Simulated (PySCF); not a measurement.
**Computed properties of C4H6F2, SMILES F[C@@H]1[C@H](CC1)F**

C4H6F2, SMILES F[C@H]1CC[C@@H]1F. Coordinates come from a PBE0-D3(BJ)/def2-SVP optimisation. The structure was generated by enumeration; whether it is a known compound was not checked. One conformer was computed; it need not be the lowest. All values are computed for the isolated molecule unless a solvent is named; none is compared with measurement here.

**Structure.** The optimised structure has C2 symmetry. All 30 harmonic modes at PBE0-D3(BJ)/def2-SVP (PySCF) are real, so it is a minimum. With heavy atoms numbered as in [F:1][C@H:2]1[CH2:3][CH2:4][C@@H:5]1[F:6], the shortest bond between them is C5–F6 at 1.361 Å and the longest C3–C4 at 1.542 Å.

**Vibrations.** The strongest infrared lines (harmonic, unscaled, degenerate partners summed) lie at 1156 cm⁻¹ (121 km/mol, C 53 %, F 26 %, H 21 %), 1204 cm⁻¹ (54 km/mol, H 42 %, C 41 %, F 17 %), 1492 cm⁻¹ (52 km/mol, H 69 %, C 30 %). The softest mode is at 162 cm⁻¹ and the zero-point energy is 60.5 kcal/mol.

**Electronic structure.** PBE0/def2-TZVP (PySCF) places the frontier levels at -8.79 and 1.14 eV, a gap of 9.93 eV, and gives a dipole moment of 2.24 D and a mean polarisability of 46.1 bohr³. PBE/def2-TZVP (PySCF) at the same geometry gives -7.19 and 0.22 eV, so its gap is 2.52 eV narrower. An orbital gap is neither the optical nor the fundamental gap.

**Excitations.** TDA-ωB97X/def2-SVPD (PySCF) has S1 at 9.09 eV (136 nm, f = 0.019, weak); the most intense of the 10 singlets computed lies at 10.15 eV (f = 0.05). T1 (TDA) is at 8.72 eV, 0.37 eV under S1. TDA-PBE/def2-SVPD (PySCF) puts S1 at 7.43 eV. No vertical singlet excitation falls in the visible range (under 3.1 eV).

**NMR.** GIAO shifts at B3LYP/pcSseg-1 (PySCF) (non-relativistic, atoms alike by connectivity averaged): ¹³C from 22.7 to 95.2 ppm against TMS; ¹H from 1.9 to 4.9 ppm against TMS; ¹⁹F at -195.3 ppm against CFCl3.

**Solvation.** SMD-M06-2X/6-31G* (PySCF) gives -1.2 kcal/mol in water, -4.8 kcal/mol in chlorobenzene, -4.0 kcal/mol in dimethylsulfoxide (1 M in both phases, gas-phase geometry); of these solvents chlorobenzene holds the molecule best.
